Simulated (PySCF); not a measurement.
A species of formula C3H12ClNSi2 has this rotational fingerprint, computed with PBE0/pcSseg-1 in PySCF (dipole) on a GFN2-xTB geometry, gas phase:

| Item | Value |
| --- | --- |
| Rotational constants | A = 2836, B = 702.4, C = 590.7 MHz |
| Dipole components | \|μa\| = 2.29 D, \|μb\| = 0.56 D, \|μc\| = 0.12 D |
| Inertial defect | -42.10 u·Å² |
| κ | -0.90 |

Task: Which candidate fits, each taken in the one conformer that was computed?
A. `[CH3:1][CH2:2][CH2:3][Si@H:4]([Cl:5])[SiH2:6][NH2:7]` with C1–C2–C3–Si4 -60°, C2–C3–Si4–Cl5 -151°, C3–Si4–Si6–N7 88°, Si4–Si6–N7–H 40° and -179°
B. `[CH3:1][CH:2]([CH3:3])[Si@H:4]([NH2:5])[SiH2:6][Cl:7]` with C1–C2–Si4–N5 172°, C2–Si4–N5–H -168° and 51°, C2–Si4–Si6–Cl7 165°
C. `[CH3:1][CH2:2][N:3]([SiH3:4])[Si@H:5]([CH3:6])[Cl:7]` with C1–C2–N3–Si4 89°, C2–N3–Si5–C6 106°
D. `[CH3:1][CH2:2][NH:3][SiH2:4][CH2:5][SiH2:6][Cl:7]` with C1–C2–N3–Si4 84°, C2–N3–Si4–C5 180°, N3–Si4–C5–Si6 -171°, Si4–C5–Si6–Cl7 -176°

Result: B. It is CC(C)[Si@H](N)[SiH2]Cl, a near-prolate asymmetric top, point group C1. The candidates at the same level (rigid rotor, commonest isotopes):

```csv
SMILES,A (MHz),B (MHz),C (MHz),μa (D),μb (D),μc (D),Δ (u·Å²),point group,rotor
CC(C)[Si@H](N)[SiH2]Cl,2836,702.4,590.7,2.29,0.56,0.12,-42.10,C1,near-prolate asymmetric top
CCN([SiH3])[Si@H](C)Cl,1854,1040,836.9,1.26,0.22,0.79,-154.54,C1,asymmetric top
CCN[SiH2]C[SiH2]Cl,6077,402.2,394.3,2.61,0.41,0.28,-57.89,C1,near-prolate asymmetric top
CCC[Si@H](Cl)[SiH2]N,1517,1017,677.0,0.68,1.29,0.30,-83.64,C1,asymmetric top
```

`CCN[SiH2]C[SiH2]Cl` has A 114 % too high; `CCN([SiH3])[Si@H](C)Cl` has B 48 % too high; `CCC[Si@H](Cl)[SiH2]N` has A 46 % too low. No structure here is proved a minimum.

Cost: 4 timed runs behind this (PBE0/pcSseg-1 NMR shielding; inputs of 19 atoms) needed 35 to 65 s of wall time each, on one thread of Arm Neoverse N1 or Arm Neoverse V2. The hosts were shared with other jobs, which can slow a run.
